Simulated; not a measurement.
Species: H3BGe, SMILES `[BH2][GeH]` (charge 0, multiplicity 3).

### Question
Give a relaxed geometry from PBE0-D3(BJ)/def2-TZVP.

### Answer
One answer among several that fit: the end point of this relaxation (other conformers can exist; outside a Z-matrix the atoms follow the SMILES, hydrogens last).
Bonded distances (Å): B1–Ge2 1.995, B1–H3 1.190, B1–H4 1.196, Ge2–H5 1.557. Angles (°): Ge2–B1–H3 120.5, Ge2–B1–H4 116.0, H3–B1–H4 123.5, B1–Ge2–H5 123.2.
